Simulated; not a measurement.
Input (B3LYP-D3(BJ)/def2-TZVP):

Input:
```yaml
crystal:
  periodic: [false, false, false]
  atoms:
    - {symbol: B, position_ang: [0.01086142, -0.00000000, -0.86442063]}
    - {symbol: N, position_ang: [-0.01917553, 0.00000000, 0.41605484]}
    - {symbol: H, position_ang: [0.15000000, 0.00000000, 1.40971927]}
basis:
  gaussian:
    orbitals: def2-TZVP
hamiltonian:
  xc: b3lyp
  dispersion: d3bj
total_charge: -1
relax: {f_tol: 0.002, max_steps: 150}
```

Output:

```
WARN dft: RAYON_NUM_THREADS=1 ignored (pool sized by the plan → 1); use --threads N
Functional definition: B3LYP
integrals: 0.01 GiB planned
368 factors; their error is unknown
mean field: 0.12 GiB planned
mean field evaluation 1: about -2181.8856 eV, gradient 1.6e1 eV
mean field evaluation 2: about -2181.3192 eV, gradient 2.1e1 eV
mean field evaluation 4: about -2182.7497 eV, gradient 1.9e0 eV
mean field evaluation 8: about -2182.7578 eV, gradient 1.7e-2 eV
mean field evaluation 16: about -2182.7603 eV, gradient 7.7e-5 eV
mean field -2182.76025657 eV, -80.2149599008 hartree, gradient 7.7e-5 eV, S^2 0.000000; 0 other end points of the search recorded, 0 dependent functions left out
the calculation of the forces begins
reference -2182.76042990 eV, -80.2149662706 hartree; 7, 7 occupied and 61, 61 virtual orbitals, 368 factors
relax step   1: F+E_penalty+E_count = -2182.81000860 eV  Δ(F+E_penalty+E_count) = +0.000e0 eV  max|allowed force component| = 7.139e-1 eV/Å  Δτ_max = 0.0000 Å  (26 SCF iters, accepted)
these checks for a lower state are left out or cut short: starts, cluster_reference, orbital_swaps, neighbouring_geometries, increment
integrals: 0.01 GiB planned
368 factors; their error is unknown
mean field: 0.12 GiB planned
mean field -2182.76449171 eV, -80.2151155392 hartree, gradient 1.1e-5 eV, S^2 0.000000; 0 other end points of the search recorded, 0 dependent functions left out
the calculation of the forces begins
reference -2182.76466472 eV, -80.2151218974 hartree; 7, 7 occupied and 61, 61 virtual orbitals, 368 factors
relax step   2: F+E_penalty+E_count = -2182.81426678 eV  Δ(F+E_penalty+E_count) = -4.258e-3 eV  max|allowed force component| = 1.438e-1 eV/Å  Δτ_max = 0.0069 Å  (31 SCF iters, accepted)
these checks for a lower state are left out or cut short: starts, cluster_reference, orbital_swaps, neighbouring_geometries, increment
integrals: 0.01 GiB planned
368 factors; their error is unknown
mean field: 0.12 GiB planned
mean field evaluation 32: about -2182.7647 eV, gradient 1.1e-5 eV
mean field -2182.76469704 eV, -80.2151230853 hartree, gradient 1.1e-5 eV, S^2 0.000000; 0 other end points of the search recorded, 0 dependent functions left out
the calculation of the forces begins
reference -2182.76486995 eV, -80.2151294397 hartree; 7, 7 occupied and 61, 61 virtual orbitals, 368 factors
relax step   3: F+E_penalty+E_count = -2182.81447921 eV  Δ(F+E_penalty+E_count) = -2.124e-4 eV  max|allowed force component| = 1.755e-2 eV/Å  Δτ_max = 0.0020 Å  (31 SCF iters, accepted)
these checks for a lower state are left out or cut short: starts, cluster_reference, orbital_swaps, neighbouring_geometries, increment
integrals: 0.01 GiB planned
368 factors; their error is unknown
mean field: 0.12 GiB planned
mean field -2182.76501699 eV, -80.2151348430 hartree, gradient 1.1e-5 eV, S^2 0.000000; 0 other end points of the search recorded, 0 dependent functions left out
the calculation of the forces begins
reference -2182.76518972 eV, -80.2151411908 hartree; 7, 7 occupied and 61, 61 virtual orbitals, 368 factors
relax step   4: F+E_penalty+E_count = -2182.81481149 eV  Δ(F+E_penalty+E_count) = -3.323e-4 eV  max|allowed force component| = 6.539e-2 eV/Å  Δτ_max = 0.0169 Å  (30 SCF iters, accepted)
these checks for a lower state are left out or cut short: starts, cluster_reference, orbital_swaps, neighbouring_geometries, increment
integrals: 0.01 GiB planned
368 factors; their error is unknown
mean field: 0.12 GiB planned
mean field -2182.76510812 eV, -80.2151381919 hartree, gradient 1.2e-5 eV, S^2 0.000000; 0 other end points of the search recorded, 0 dependent functions left out
the calculation of the forces begins
reference -2182.76528072 eV, -80.2151445350 hartree; 7, 7 occupied and 61, 61 virtual orbitals, 368 factors
relax step   5: F+E_penalty+E_count = -2182.81491648 eV  Δ(F+E_penalty+E_count) = -1.050e-4 eV  max|allowed force component| = 4.074e-2 eV/Å  Δτ_max = 0.0230 Å  (29 SCF iters, accepted)
these checks for a lower state are left out or cut short: starts, cluster_reference, orbital_swaps, neighbouring_geometries, increment
integrals: 0.01 GiB planned
368 factors; their error is unknown
mean field: 0.12 GiB planned
mean field -2182.76515695 eV, -80.2151399866 hartree, gradient 1.1e-5 eV, S^2 0.000000; 0 other end points of the search recorded, 0 dependent functions left out
the calculation of the forces begins
reference -2182.76532957 eV, -80.2151463302 hartree; 7, 7 occupied and 61, 61 virtual orbitals, 368 factors
relax step   6: F+E_penalty+E_count = -2182.81496059 eV  Δ(F+E_penalty+E_count) = -4.411e-5 eV  max|allowed force component| = 1.233e-2 eV/Å  Δτ_max = 0.0079 Å  (30 SCF iters, accepted)
these checks for a lower state are left out or cut short: starts, cluster_reference, orbital_swaps, neighbouring_geometries, increment
integrals: 0.01 GiB planned
368 factors; their error is unknown
mean field: 0.12 GiB planned
mean field evaluation 64: about -2182.7652 eV, gradient 1.2e-5 eV
mean field -2182.76515558 eV, -80.2151399361 hartree, gradient 1.2e-5 eV, S^2 0.000000; 0 other end points of the search recorded, 0 dependent functions left out
the calculation of the forces begins
reference -2182.76532818 eV, -80.2151462790 hartree; 7, 7 occupied and 61, 61 virtual orbitals, 368 factors
relax step   7: F+E_penalty+E_count = -2182.81496189 eV  Δ(F+E_penalty+E_count) = -1.301e-6 eV  max|allowed force component| = 1.661e-2 eV/Å  Δτ_max = 0.0017 Å  (30 SCF iters, accepted)
these checks for a lower state are left out or cut short: starts, cluster_reference, orbital_swaps, neighbouring_geometries, increment
integrals: 0.01 GiB planned
368 factors; their error is unknown
mean field: 0.12 GiB planned
mean field -2182.76515775 eV, -80.2151400161 hartree, gradient 1.2e-5 eV, S^2 0.000000; 0 other end points of the search recorded, 0 dependent functions left out
the calculation of the forces begins
reference -2182.76533035 eV, -80.2151463591 hartree; 7, 7 occupied and 61, 61 virtual orbitals, 368 factors
relax step   8: F+E_penalty+E_count = -2182.81496342 eV  Δ(F+E_penalty+E_count) = -1.526e-6 eV  max|allowed force component| = 1.145e-4 eV/Å  Δτ_max = 0.0004 Å  (30 SCF iters, accepted)
integrals: 0.01 GiB planned
368 factors; their error is unknown
mean field: 0.12 GiB planned
mean field evaluation 96: about -2182.7652 eV, gradient 1.2e-5 eV
mean field -2182.76515775 eV, -80.2151400161 hartree, gradient 1.2e-5 eV, S^2 0.000000; 1 other end points of the search recorded, 0 dependent functions left out
the calculation of the forces begins
reference -2182.76533035 eV, -80.2151463591 hartree; 7, 7 occupied and 61, 61 virtual orbitals, 368 factors
Total energy: -2182.81513602 eV, -80.2169766835 hartree
Atom 0 at     0.026328     0.000000    -0.856983 Å, force    -0.000017     0.000000    -0.000013 eV/Å
Atom 1 at    -0.052461    -0.000000     0.423898 Å, force     0.000065    -0.000000     0.000114 eV/Å
Atom 2 at     0.167819     0.000000     1.394438 Å, force    -0.000048     0.000000    -0.000101 eV/Å
Dipole moment:     0.066270     0.000000     1.053522 e Å
```
